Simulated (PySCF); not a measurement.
Several orderings of computed values.

Each SMILES stands for a single optimised conformer of the isolated species, non-relativistic unless stated; the electronic structure was computed with PySCF and density fitting.

The conformers computed, where there is a choice (atom-mapped SMILES and torsion angles):
- `[CH2:1]=[C:2]([CH3:3])/[CH:4]=[CH:5]/[C:6]1=[CH:7][C:8]1=[CH2:9]`: C1–C2–C4–C5 180°, C4–C5–C6–C7 180°
- `[CH3:1][C@H:2]([CH2:3][SiH3:4])[S:5](=[O:6])(=[O:7])[Cl:8]`: C1–C2–C3–Si4 -175°, C1–C2–S5–O6 176°
- `[CH3:1][O:2][C@@H:3]([CH3:4])[C:5](=[O:6])[O:7][CH:8]1[CH2:9][CH2:10]1`: C1–O2–C3–C4 173°, O2–C3–C5–O6 -12°, C3–C5–O7–C8 178°, C5–O7–C8–C9 147°
- `[CH3:1]/[N:2]=[CH:3]/[c:4]1[cH:5][cH:6][cH:7][cH:8][cH:9]1`: N2–C3–C4–C5 1°
- `[CH3:1][N:2]([CH2:3][CH2:4][SiH3:5])[SiH2:6][SH:7]`: C1–N2–C3–C4 74°, N2–C3–C4–Si5 176°, C1–N2–Si6–S7 166°, H–S7–Si6–N2 -59°
- `[CH3:1][C:2]1=[CH:3][P:4]1[C:5]([F:6])([F:7])[C:8]([F:9])([F:10])[F:11]`: C3–P4–C5–F6 -17°, P4–C5–C8–F9 -178°
- `[CH3:1][CH:2]([CH3:3])[c:4]1[p:5][cH:6][p:7][c:8]([C:9]#[N:10])[p:11]1`: C1–C2–C4–P5 -62°
- `[CH3:1][C:2]#[C:3][C@@H:4]1[CH:5]=[C:6]1[CH:7]1[CH2:8][CH2:9]1`: C5–C6–C7–C8 -34°
- `[CH:1]#[C:2][c:3]1[cH:4][c:5]([CH2:6][CH3:7])[p:8][c:9]([F:10])[p:11]1`: C4–C5–C6–C7 85°
- `[CH2:1]=[CH:2][Si@:3]1([NH2:4])[N:5][SiH2:6][NH:7]1`: C1–C2–Si3–N4 36°, H–N4–Si3–C2 -165°, H–N4–Si3–C2 -27°

**Question.** Rank by HOMO–LUMO gap, lowest first (PBE0/pcSseg-1 at GFN2-xTB geometries).
A. `CO[C@@H](C)C(=O)OC1CC1`
B. `C[C@H](C[SiH3])S(=O)(=O)Cl`
C. `C/N=C/C1=CC=CC=C1`
D. `CN(CC[SiH3])[SiH2]S`
E. `C=C(C)/C=C/C1=CC1=C`

**Answer.** E (3.73 eV), C (5.72 eV), D (7.10 eV), B (7.27 eV), A (7.62 eV).

**Question.** Give the two extremes of that set in kcal/mol.

**Answer.** `C=C(C)/C=C/C1=CC1=C`: 86 kcal/mol; `CO[C@@H](C)C(=O)OC1CC1`: 176 kcal/mol.

**Question.** Rank by HOMO energy, lowest first (PBE0/pcSseg-1 at GFN2-xTB geometries).
A. `C[C@H](C[SiH3])S(=O)(=O)Cl`
B. `CC(C)c1pcpc(C#N)p1`
C. `c1(F)pc(C#C)cc(CC)p1`
D. `c1(/C=N/C)ccccc1`
E. `C=C(C)/C=C/C1=CC1=C`
F. `CC#C[C@@H]1C=C1C1CC1`
G. `C(F)(F)(F)C(F)(F)P1C(=C1)C`

**Answer.** A (-8.79 eV), B (-7.76 eV), G (-7.34 eV), C (-7.06 eV), D (-6.96 eV), F (-6.54 eV), E (-5.68 eV).

**Question.** By how much do the two ends of that ranking differ?

**Answer.** By 3.11 eV, between `C=C(C)/C=C/C1=CC1=C` and `C[C@H](C[SiH3])S(=O)(=O)Cl`.

**Question.** Rank by smallest rotational constant, highest first (GFN2-xTB).
A. `ClS([C@H](C)C[SiH3])(=O)=O`
B. `C/N=C/c1ccccc1`
C. `CC#C[C@@H]1C=C1C1CC1`
D. `C=C[Si@]1(N)[N][SiH2]N1` [radical]
E. `CC(C)C1=PC=PC(C#N)=P1`
F. `CN(CC[SiH3])[SiH2]S`

**Answer.** D (1.100 GHz), A (0.915 GHz), B (0.785 GHz), C (0.658 GHz), F (0.583 GHz), E (0.400 GHz).

**Question.** By how much do the two ends of that ranking differ?

**Answer.** By 0.700 GHz, between `C=C[Si@]1(N)[N][SiH2]N1` [doublet state] and `CC(C)c1pcpc(C#N)p1`.

**Question.** Rank by dipole moment, highest first (PBE0/pcSseg-1 at GFN2-xTB geometries).
A. `C=C(C)/C=C/C1=CC1=C`
B. `C/N=C/c1ccccc1`
C. `C(c1pc(pcp1)C(C)C)#N`
D. `C#CC1=CC(CC)=PC(F)=P1`
E. `C[C@H](C[SiH3])S(=O)(=O)Cl`
F. `C1=C(C)P1C(F)(C(F)(F)F)F`

**Answer.** C (5.47 D), E (3.97 D), D (3.41 D), F (3.21 D), A (2.56 D), B (1.11 D).

Time and hardware: 10 timed runs behind this (inputs of 15 to 22 atoms) took 23 s to 3.3 min of wall time each (median 71 s), on one thread of various AMD EPYC, Arm Neoverse and Intel Xeon processors (where recorded). Some hosts were shared with other jobs.
